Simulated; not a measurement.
```yaml
crystal:
  periodic: [false, false, false]
  atoms:
    - {symbol: C, position_ang: [0.340627, -1.399788, 0.139007]}
    - {symbol: C, position_ang: [0.794863, -0.162987, -0.137304]}
    - {symbol: O, position_ang: [-0.100272, 0.722682, -0.784808]}
    - {symbol: B, position_ang: [-0.937079, 1.669289, -0.049886]}
    - {symbol: F, position_ang: [-1.846837, 2.373962, -0.998617]}
    - {symbol: Cl, position_ang: [-1.141438, 1.764750, 1.590126]}
    - {symbol: H, position_ang: [0.155994, -1.914991, -0.903012]}
    - {symbol: H, position_ang: [-0.648162, -1.402299, 0.752376]}
    - {symbol: H, position_ang: [0.959100, -2.047370, 0.680709]}
    - {symbol: H, position_ang: [1.108847, 0.381911, 0.779935]}
    - {symbol: H, position_ang: [1.617367, -0.235869, -0.802314]}
basis:
  gaussian: {orbitals: 6-31G}
total_charge: -1
magnetization: {spin_polarized: true, initial_magnetization: 2}
hamiltonian: {xc: {name: HF}}
```

```sh
$ dft run in.yaml --threads 4 --pin off --events-out ev --progress --plain --max-ram 10444MiB
```

(1) How does the program answer? (An estimate is asked.)

Answers

(1) Computed: The input was rejected before any iteration.
```
Error: a molecule whose nuclei and cores have a total charge of 56 cannot have a net charge of -1 together with 2 unpaired electrons
```
